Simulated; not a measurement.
Program: an electronic-structure code. Geometries: PBE0-D4/def2-TZVP. ΔE: electronic, gas phase. CBS: MP2 limit from def2 TZ/QZ plus the TZ coupled-cluster correction, frozen cores. def2 core potentials past Kr. For Te outer-core shells are correlated without core-valence functions, which leaves a few kJ/mol of doubt a bond. One conformer a species, not always the lowest.

Consider the redistribution: `OB(O)BS` + `[CH3][AlH][Te][SiH3]` → `OB(O)[Te][SiH3]` + `[CH3][AlH][BH]S`.

`OB(O)BS`:

Z-matrix (Å, degrees):
```
B
O 1 1.363
B 1 1.710 2 118.8
O 1 1.368 2 117.1 3 -180.0
H 2 0.963 1 112.5 3 180.0
S 3 1.762 1 121.2 2 -0.2
H 3 1.198 1 124.9 2 179.8
H 4 0.959 1 112.9 2 180.0
H 6 1.347 3 98.1 1 0.0
```

`[CH3][AlH][Te][SiH3]`:

Z-matrix (Å, degrees):
```
C
Al 1 1.948
H 1 1.095 2 109.8
H 1 1.095 2 109.9 3 117.0
H 1 1.091 2 114.3 3 -121.3
Te 2 2.532 1 122.7 3 117.6
H 2 1.585 1 122.5 3 -62.3
Si 6 2.494 2 93.5 1 0.2
H 8 1.484 6 107.1 2 179.7
H 8 1.485 6 111.2 2 60.4
H 8 1.485 6 111.2 2 -61.0
```

`OB(O)[Te][SiH3]`:

Z-matrix (Å, degrees):
```
Si
Te 1 2.486
H 1 1.483 2 109.8
H 1 1.495 2 109.1 3 118.4
H 1 1.484 2 112.7 3 -122.1
B 2 2.197 1 95.6 3 -140.2
O 6 1.353 2 114.2 1 -173.1
O 6 1.355 2 125.5 1 7.7
H 7 0.963 6 112.1 2 -178.2
H 8 0.962 6 114.5 2 2.1
```

`[CH3][AlH][BH]S`:

Cartesian coordinates in Å:
```
C -1.807 -0.383 0.180
Al -0.109 0.445 0.693
B 1.761 -0.303 0.043
S 2.625 0.148 -1.433
H -2.386 0.306 -0.446
H -2.424 -0.582 1.063
H -1.692 -1.317 -0.373
H -0.163 1.751 1.610
H 2.398 -1.126 0.643
H 1.799 1.060 -1.980
```

```
               species  CCSD(T)/CBS(def2) energy (Eh)
             `OB(O)BS`                     -600.24512
`[CH3][AlH][Te][SiH3]`                     -841.14155
     `OB(O)[Te][SiH3]`                     -735.09781
     `[CH3][AlH][BH]S`                     -706.24963
```

Question: Work out ΔE.

Answer: ΔE = (-735.09781) + (-706.24963) − (-600.24512) − (-841.14155) = 0.03923 Eh = +1.07 eV.

Largest T1 diagnostic among the species: 0.015.

In def2-TZVPP, CCSD(T) changes the Hartree–Fock value by −0.07 eV (the triples alone add −0.01 eV) and MP2 changes it by −0.03 eV. From PBE to PBE0 (25 % exact exchange), in def2-TZVPP and without D4, ΔE moves by +0.05 eV.

Wall times of runs on species here (9 to 11 atoms): PBE0-D4/def2-TZVPP single point (4 runs), 2.7 to 5.5 s each; PBE0-D4/def2-TZVP relaxation (4 runs), 31 s to 2.5 min each; PBE0-D4/def2-TZVP vibrational analysis (3 runs), 1.9 to 2.5 min each; CCSD(T)/def2-TZVPP single point (4 runs), 62 s to 4.3 min each. They ran on 2 to 4 threads of various AMD EPYC and Arm Neoverse processors. The hosts were shared with other jobs. The program was a development build.
